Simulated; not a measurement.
Results of the Gaussian-basis code of the program.

A structure relaxed at PBE0-D4/def2-TZVP, charge 0, multiplicity 1:

```csv
atom,x (Å),y (Å),z (Å)
F1,1.253,1.139,-1.932
C2,0.844,0.256,-1.033
C3,-0.110,0.542,-0.169
C4,-0.569,-0.447,0.840
F5,-0.400,0.017,2.087
F6,0.085,-1.613,0.757
F7,-1.876,-0.711,0.702
H8,1.370,-0.689,-1.095
H9,-0.598,1.508,-0.157
```

**Question.** Give its formula and SMILES.

**Answer.** C3H2F4, `F/C=C/C(F)(F)F`.

**Question.** Point group (tolerance 0.08 Å, 0.16 Å for H)?

**Answer.** Cs.

**Question.** Summarise the bond lengths by kind.

**Answer.** 4 × C–F 1.326 to 1.341 Å; 2 × C–C 1.319 to 1.485 Å; 2 × C–H 1.082 to 1.083 Å.

Wall-clock time of a run on this molecule: PBE0-D4/def2-TZVP vibrational analysis, 76 s. It ran on one NVIDIA H100 GPU, with 2 threads (processor not recorded). Shared GPU; development build.
